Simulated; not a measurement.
C₆₄H₆₂⁺, a nanocrystal cut from hexagonal diamond. Total charge 1; doublet. Geometry PBE-D4/def2-SVP, that of the neutral singlet; atoms count from 1.

```xyz
126

C     0.537    1.795   -3.149
C    -0.574    1.337   -4.101
C     1.444    0.584   -2.769
C     0.972   -0.720   -3.431
C     3.011   -1.476   -2.126
C     1.885   -1.931   -3.057
C    -1.398    0.266   -3.376
C    -0.485   -0.940   -2.995
C     1.064   -3.014   -2.355
C     3.428    1.953   -0.996
C     4.351    0.796   -0.561
C    -0.991    3.629   -2.258
C     1.042    2.867   -0.911
C    -0.078    2.428   -1.875
C     1.982    1.672   -0.543
C     1.469    0.376   -1.235
C     3.517   -0.321    0.087
C     2.408   -0.850   -0.855
C    -2.436    3.355   -1.829
C    -2.957    2.075   -2.490
C    -0.918    1.334   -1.151
C    -2.055    0.865   -2.108
C     0.008    0.104   -0.768
C    -0.510   -1.187   -1.468
C     1.557   -1.952   -0.124
C     0.411   -2.428   -1.090
C     2.457   -3.156    0.312
C    -2.865   -0.220   -1.370
C    -1.973   -1.453   -1.008
C    -2.499   -2.729   -1.693
C    -0.481   -3.478   -0.383
C    -1.649   -3.944   -1.267
C     1.649    3.944    1.267
C     0.481    3.479    0.383
C     2.499    2.729    1.693
C     1.973    1.453    1.008
C     2.865    0.220    1.370
C    -2.457    3.156   -0.312
C    -0.410    2.428    1.090
C    -1.557    1.952    0.124
C     0.510    1.187    1.468
C    -0.008   -0.104    0.768
C     2.055   -0.865    2.108
C     0.918   -1.334    1.151
C     2.957   -2.075    2.489
C     2.436   -3.355    1.829
C    -2.408    0.850    0.855
C    -3.517    0.321   -0.087
C    -1.469   -0.376    1.235
C    -1.982   -1.672    0.543
C     0.078   -2.428    1.875
C    -1.042   -2.867    0.911
C     0.991   -3.629    2.258
C    -4.351   -0.796    0.561
C    -3.428   -1.953    0.996
C    -1.064    3.014    2.355
C     0.485    0.940    2.995
C     1.398   -0.266    3.376
C    -1.885    1.931    3.057
C    -3.011    1.476    2.126
C    -0.972    0.720    3.431
C    -1.444   -0.584    2.769
C     0.574   -1.337    4.101
C    -0.537   -1.795    3.149
H     1.156    2.577   -3.641
H    -0.149    0.939   -5.042
H    -1.209    2.187   -4.411
H     2.468    0.800   -3.121
H     1.006   -0.600   -4.530
H     3.676   -0.759   -2.644
H     3.657   -2.337   -1.857
H     2.326   -2.351   -3.985
H    -2.219   -0.089   -4.037
H    -0.869   -1.836   -3.513
H     0.299   -3.426   -3.041
H     1.712   -3.873   -2.085
H     3.447    2.096   -2.095
H     3.767    2.921   -0.577
H     4.934    0.402   -1.417
H     5.098    1.144    0.183
H    -0.943    3.827   -3.348
H    -0.633    4.560   -1.774
H     1.641    3.648   -1.433
H     4.203   -1.154    0.338
H    -3.083    4.216   -2.101
H    -3.002    2.200   -3.591
H    -4.005    1.897   -2.171
H     3.504   -3.008   -0.017
H     2.130   -4.094   -0.179
H    -3.676   -0.552   -2.058
H    -2.483   -2.588   -2.792
H    -3.568   -2.873   -1.439
H     0.135   -4.367   -0.140
H    -1.275   -4.503   -2.147
H    -2.257   -4.666   -0.682
H     2.257    4.666    0.682
H     1.275    4.503    2.147
H    -0.135    4.367    0.140
H     3.568    2.873    1.439
H     2.483    2.588    2.792
H     3.676    0.552    2.058
H    -2.129    4.094    0.179
H    -3.504    3.008    0.017
H     4.005   -1.897    2.171
H     3.002   -2.200    3.591
H     3.083   -4.216    2.101
H    -4.203    1.154   -0.338
H    -1.641   -3.648    1.433
H     0.632   -4.560    1.775
H     0.943   -3.826    3.348
H    -5.098   -1.144   -0.183
H    -4.934   -0.402    1.417
H    -3.767   -2.921    0.577
H    -3.447   -2.096    2.095
H    -1.712    3.873    2.085
H    -0.299    3.426    3.041
H     0.869    1.836    3.513
H     2.219    0.089    4.037
H    -2.326    2.351    3.985
H    -3.657    2.337    1.857
H    -3.675    0.759    2.644
H    -1.006    0.600    4.530
H    -2.468   -0.800    3.121
H     1.209   -2.187    4.411
H     0.149   -0.939    5.042
H    -1.156   -2.577    3.641
```

Single mean-field runs in def2-SVP are fitted with def2-universal-jkfit.

(1) Estimate the Mulliken populations of the heavy atoms from the PBE0/def2-SVP orbitals of the program.

(2) Where does the spin sit?

(3) And the Mayer bond orders between bonded heavy atoms (over 0.3, the first 40 of 97)?

Answers

(1) 
| atom | charge (e) | spin (α − β) |
| --- | --- | --- |
| C1 | -0.03 | 0.01 |
| C2 | 0.21 | 0.00 |
| C3 | 0.03 | 0.03 |
| C4 | 0.01 | 0.00 |
| C5 | 0.24 | 0.02 |
| C6 | -0.11 | 0.00 |
| C7 | -0.03 | 0.01 |
| C8 | 0.03 | 0.03 |
| C9 | 0.24 | 0.02 |
| C10 | 0.08 | 0.00 |
| C11 | 0.08 | 0.00 |
| C12 | 0.15 | 0.00 |
| C13 | 0.11 | 0.01 |
| C14 | -0.22 | 0.02 |
| C15 | -0.22 | 0.02 |
| C16 | -0.11 | 0.02 |
| C17 | 0.00 | 0.01 |
| C18 | -0.31 | 0.01 |
| C19 | -0.16 | 0.00 |
| C20 | 0.15 | 0.00 |
| C21 | -0.17 | 0.02 |
| C22 | -0.22 | 0.02 |
| C23 | 0.03 | 0.05 |
| C24 | -0.11 | 0.02 |
| C25 | -0.05 | 0.04 |
| C26 | -0.31 | 0.01 |
| C27 | 0.10 | 0.00 |
| C28 | 0.11 | 0.01 |
| C29 | -0.22 | 0.02 |
| C30 | 0.08 | 0.00 |
| C31 | 0.00 | 0.01 |
| C32 | 0.08 | 0.00 |
| C33 | 0.08 | 0.00 |
| C34 | 0.00 | 0.01 |
| C35 | 0.08 | 0.00 |
| C36 | -0.22 | 0.02 |
| C37 | 0.11 | 0.01 |
| C38 | 0.10 | 0.00 |
| C39 | -0.31 | 0.01 |
| C40 | -0.05 | 0.04 |
| C41 | -0.11 | 0.02 |
| C42 | 0.03 | 0.05 |
| C43 | -0.22 | 0.02 |
| C44 | -0.17 | 0.02 |
| C45 | 0.15 | 0.00 |
| C46 | -0.16 | 0.00 |
| C47 | -0.31 | 0.01 |
| C48 | 0.00 | 0.01 |
| C49 | -0.11 | 0.02 |
| C50 | -0.22 | 0.02 |
| C51 | -0.22 | 0.02 |
| C52 | 0.11 | 0.01 |
| C53 | 0.15 | 0.00 |
| C54 | 0.08 | 0.00 |
| C55 | 0.08 | 0.00 |
| C56 | 0.24 | 0.02 |
| C57 | 0.03 | 0.03 |
| C58 | -0.03 | 0.01 |
| C59 | -0.11 | 0.00 |
| C60 | 0.24 | 0.02 |
| C61 | 0.01 | 0.00 |
| C62 | 0.03 | 0.03 |
| C63 | 0.21 | 0.00 |
| C64 | -0.03 | 0.01 |
Mulliken values and Mayer orders depend strongly on the basis.

(2) Summed by element: C 0.86, H 0.14, of 1 unpaired in all. Largest on single atoms: C42 0.05, C23 0.05, C25 0.04.

(3) C1–C2 1.09 (1.53 Å); C1–C3 0.96 (1.56 Å); C1–C14 0.99 (1.55 Å); C2–C7 1.09 (1.53 Å); C3–C4 1.10 (1.54 Å); C3–C16 1.01 (1.55 Å); C4–C6 0.94 (1.56 Å); C4–C8 1.10 (1.54 Å); C5–C6 1.11 (1.53 Å); C5–C18 1.05 (1.54 Å); C6–C9 1.11 (1.53 Å); C7–C8 0.96 (1.56 Å); C7–C22 0.99 (1.55 Å); C8–C24 1.01 (1.55 Å); C9–C26 1.05 (1.54 Å); C10–C11 1.09 (1.54 Å); C10–C15 1.04 (1.54 Å); C11–C17 1.08 (1.54 Å); C12–C14 1.00 (1.56 Å); C12–C19 1.07 (1.53 Å); C13–C14 1.01 (1.54 Å); C13–C15 0.93 (1.56 Å); C13–C34 1.02 (1.54 Å); C14–C21 0.95 (1.56 Å); C15–C16 1.00 (1.56 Å); C15–C36 0.97 (1.57 Å); C16–C18 0.82 (1.59 Å); C16–C23 1.00 (1.56 Å); C17–C18 0.99 (1.55 Å); C17–C37 1.02 (1.54 Å); C18–C25 0.97 (1.57 Å); C19–C20 1.07 (1.53 Å); C19–C38 1.06 (1.53 Å); C20–C22 1.00 (1.56 Å); C21–C22 0.95 (1.56 Å); C21–C23 0.83 (1.59 Å); C21–C40 0.95 (1.55 Å); C22–C28 1.01 (1.54 Å); C23–C24 1.00 (1.56 Å); C23–C42 0.98 (1.55 Å).
